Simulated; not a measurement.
Reactions of C2H10GeN2 (`C[NH][GeH2][NH]C`).

Computed with an electronic-structure code on PBE0-D4/def2-TZVP structures; ΔE is electronic, products minus reactants. CCSD(T)/CBS adds triple-zeta CCSD(T) − MP2 to the extrapolated MP2 energy (def2 sets, frozen cores). This one scheme is used for every species. Triplets are unrestricted, without spin–orbit coupling. For Ge outer-core shells are correlated without core-valence functions, which leaves a few kJ/mol of doubt a bond. Scalar relativity is left out up to krypton. One conformer a species, not always the lowest.

Problem. Order these by ΔE at CCSD(T)/CBS, lowest first. (Best estimate.)
A. `C[NH][GeH2][NH]C` + `CB(C)[SiH3]` → `C[NH][GeH2][SiH3]` + `CNB(C)C`
B. `C[NH][GeH2][NH]C` + NH₃ → `C[NH][GeH2][NH2]` + CH₃NH₂
C. `C[NH][GeH2][NH]C` + `F[CH2][GeH3]` → `C[NH][GeH2][F]` + `CN[CH2][GeH3]`
D. `C[NH][GeH2][NH]C` → `[CH2]` (triplet) + `C[NH][GeH2][NH2]`
E. `C[NH][GeH2][NH]C` + `O=C[SiH2]Cl` → `C[NH][GeH2][Cl]` + `CN[SiH2]C=O`
F. `C[NH][GeH2][NH]C` + `[AlH2][SiH2][SiH3]` → `C[NH][GeH2][SiH3]` + `CN[SiH2][AlH2]`
G. `C[NH][GeH2][NH]C` + `OC(S)S` → `C[NH][GeH2][OH]` + `CNC(S)S`

Solution. A (-155.9 kJ/mol), C (-100.8 kJ/mol), G (-51.4 kJ/mol), E (-33.5 kJ/mol), F (-13.2 kJ/mol), B (+6.2 kJ/mol), D (+397.5 kJ/mol).

Largest T1 diagnostic: 0.014, for `O=C[SiH2]Cl`.

Wall-clock times of runs on species here: PBE0-D4/def2-TZVP vibrational analysis (13 runs), 1.9 s to 4.1 min each. They ran on 2 to 4 threads of various AMD EPYC, Arm Neoverse and Intel Xeon processors (where recorded). Some shared hosts; development build.
